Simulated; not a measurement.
Species: neutral erbium. Configuration: [Xe] 4f12 6s2.

Calculated with a radial shooting solver on a logarithmic mesh with Libxc functionals: scalar-relativistic Kohn-Sham, LDA (Slater exchange, Perdew-Wang correlation), spin-polarised, spherical densities, point nucleus; open shells are filled with parallel spins first (spin-orbit coupling, left out, can overturn this in heavy ions).

Energy parts (hartree):
total: -13078.1366
kinetic: 14177.2995
electron-nucleus: -32106.2242
Hartree: 5120.1815
exchange-correlation: -269.3933

Orbitals (lengths in bohr, moments of r in powers of bohr; <r^-3> diverges for s and p1/2):
orbital,occ.,eigenvalue (hartree),<r>,<r^-3>
1s up,1,-2106.670,0.02038,-
1s down,1,-2106.670,0.02038,-
2s up,1,-353.9516,0.08651,-
2s down,1,-353.9502,0.08651,-
2p up,3,-313.1753,0.07674,14310
2p down,3,-313.1742,0.07674,14310
3s up,1,-79.30046,0.2256,-
3s down,1,-79.26828,0.2255,-
3p up,3,-66.89829,0.2247,3081
3p down,3,-66.86627,0.2246,3083
3d up,5,-51.34359,0.2039,409.2
3d down,5,-51.31863,0.2038,409.4
4s up,1,-15.64782,0.5084,-
4s down,1,-15.58296,0.5084,-
4p up,3,-11.56649,0.5393,698.3
4p down,3,-11.50277,0.5394,697.8
4d up,5,-6.10005,0.5839,77.79
4d down,5,-6.03799,0.5842,77.67
4f up,7,-0.14856,0.8226,10.67
4f down,5,-0.09533,0.8457,10.47
5s up,1,-1.92625,1.250,-
5s down,1,-1.89648,1.255,-
5p up,3,-0.98540,1.494,86.67
5p down,3,-0.96399,1.504,85.08
5d up,0,-0.04176,3.473,2.042
5d down,0,-0.03769,3.598,1.876
6s up,1,-0.14747,3.949,-
6s down,1,-0.14558,3.976,-
6p up,0,-0.04380,5.754,4.031
6p down,0,-0.04317,5.792,3.976
7s up,0,-0.00278,14.82,-
7s down,0,-0.00265,15.04,-

The highest occupied level is 4f down at -2.594 eV. The density falls to 0.001 e/bohr^3 at r = 5.08 bohr.

Cost: the calculation behind this took 0.5 s (wall time) on one thread of Arm Neoverse N1. The host was shared with other jobs, which can slow a run.
